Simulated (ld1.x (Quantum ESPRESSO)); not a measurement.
V (Z = 23) ultrasoft: all-electron and pseudo phase curves

ld1.x (Quantum ESPRESSO) 7.5 input, shortened:

```
&input
   title='V', zed=23., rel=1, dft='PBE', iswitch=3,
   config='[Ar] 3d2 4s0 4p0'
 /
 &inputp
   pseudotype=3, tm=.true., lloc=-2, rcloc=2.05,
   nlcc=.true.
 /
6
4S  1  0   0.00   0.00  1.65  1.90  0.0
4S  1  0   0.00   0.20  1.65  1.90  0.0
4P  2  1   0.00   0.00  2.35  3.00  0.0
4P  2  1   0.00  -0.65  2.35  3.00  0.0
3D  3  2   2.00   0.00  1.70  2.15  0.0
3D  3  2   0.00  -1.55  1.70  2.15  0.0
 &test
   configts(1)='3d2 4s0 4p0'
 /
```

The phase is arctan(r·u′/u) with u = r·R(r), unwrapped; energies in Ry, scanned from -5 to 5 Ry. A pole is an energy at which the radial function vanishes at the test radius. The pseudo phase is shifted by a multiple of π to meet the all-electron one at the reference energy, and phase errors are pseudo minus all-electron; the curves can meet again beyond the range given. Levels narrower than the energy grid can be missing from the lists of poles.

| channel | radius (bohr) | reference energy (Ry) | poles, all-electron | poles, pseudo | unbroken range about the reference energy with phases within 0.05 rad | phase error 1 Ry above the reference energy (rad) |
| --- | --- | --- | --- | --- | --- | --- |
| s | 3.27 | -2.04 | -1.40, 3.70 | -1.40, 3.46 | the whole range | +0.000 |
| p | 3.27 | -1.60 | -0.69, 4.43 | -0.69, 3.52 | below 1.2 | +0.000 |
| d | 3.27 | -2.72 | -2.68, 0.54 | -2.68, -1.47, 2.51 | below -1.8 | +0.064 |

A Bessel basis up to 400 Ry misses an occupied level by 0.18 Ry, so cutoffs and ghosts were not judged. Its overlap operator is not positive definite in a basis up to 400 Ry (lowest eigenvalue s -0.01), so the file is unfit for use: the generalised eigenproblem breaks down once the basis is large enough, and its test numbers describe a broken file.

Phases in the s channel:

```json
{"E (Ry)": "-5.00", "all-electron": "1.386", "pseudo": "1.386"}
{"E (Ry)": "-4.48", "all-electron": "1.364", "pseudo": "1.364"}
{"E (Ry)": "-3.96", "all-electron": "1.331", "pseudo": "1.331"}
{"E (Ry)": "-3.44", "all-electron": "1.275", "pseudo": "1.274"}
{"E (Ry)": "-2.92", "all-electron": "1.141", "pseudo": "1.141"}
{"E (Ry)": "-2.40", "all-electron": "0.410", "pseudo": "0.410"}
{"E (Ry)": "-1.88", "all-electron": "-1.325", "pseudo": "-1.325"}
{"E (Ry)": "-1.36", "all-electron": "-1.582", "pseudo": "-1.582"}
{"E (Ry)": "-0.84", "all-electron": "-1.691", "pseudo": "-1.691"}
{"E (Ry)": "-0.32", "all-electron": "-1.794", "pseudo": "-1.794"}
{"E (Ry)": "0.20", "all-electron": "-1.973", "pseudo": "-1.972"}
{"E (Ry)": "0.72", "all-electron": "-2.607", "pseudo": "-2.619"}
{"E (Ry)": "1.24", "all-electron": "-4.060", "pseudo": "-4.087"}
{"E (Ry)": "1.76", "all-electron": "-4.450", "pseudo": "-4.466"}
{"E (Ry)": "2.28", "all-electron": "-4.578", "pseudo": "-4.591"}
{"E (Ry)": "2.80", "all-electron": "-4.644", "pseudo": "-4.657"}
{"E (Ry)": "3.32", "all-electron": "-4.687", "pseudo": "-4.702"}
{"E (Ry)": "3.84", "all-electron": "-4.721", "pseudo": "-4.739"}
{"E (Ry)": "4.36", "all-electron": "-4.752", "pseudo": "-4.774"}
{"E (Ry)": "4.88", "all-electron": "-4.785", "pseudo": "-4.813"}
```

The calculation behind this took 1.3 s on one thread (processor not recorded).
